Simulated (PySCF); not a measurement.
B(H)(Cl)2(MeCN) (C2H4BCl2N), SMILES C(#N)C.B(Cl)Cl (of its parts, which are bonded in the computed structure), neutral, multiplicity 1. Atoms are numbered in the order given.

```xyz
10

B      0.7045     0.6118     0.0000
H      0.8139     1.8159     0.0000
Cl     1.3259    -0.1673    -1.5555
Cl     1.3259    -0.1673     1.5555
C     -3.3934    -0.2044     0.0000
C     -1.9746     0.0980     0.0000
N     -0.8487     0.3289     0.0000
H     -3.6461    -0.7898     0.8971
H     -3.9757     0.7292     0.0000
H     -3.6461    -0.7898    -0.8971
```

Geometry optimised at B3LYP-D3(BJ)/def2-SVP. The structure was generated by enumeration; whether it is a known compound was not checked.

Level of theory: PBE/pcSseg-1 (PySCF).

GIAO shieldings, no solvent; atoms alike by connectivity are averaged. δ = σ(ref) − σ: ¹¹B against BF3 (σ = 83.9 ppm); ¹H against TMS (σ = 31.49 ppm); ³⁵Cl against HCl (σ = 936.5 ppm); ¹³C against TMS (σ = 182.0 ppm); ¹⁵N against NH3 (σ = 267.0 ppm), references at their B3LYP-D3(BJ)/def2-TZVP geometries, non-relativistic (without spin–orbit terms, shifts of atoms bonded to Cl or Br come out too high).

**Question.** Estimate the chemical shifts. (Estimate from the structure and the level; the computed values follow.)

**Answer.** 
```
nucleus        atoms  count  δ (ppm)
-------  -----------  -----  -------
¹¹B               B1      1    -16.7
¹H                H2      1     4.56
¹H       H8, H9, H10      3     2.65
³⁵Cl        Cl3, Cl4      2     84.4
¹³C               C6      1    118.3
¹³C               C5      1      4.3
¹⁵N               N7      1    232.6
```
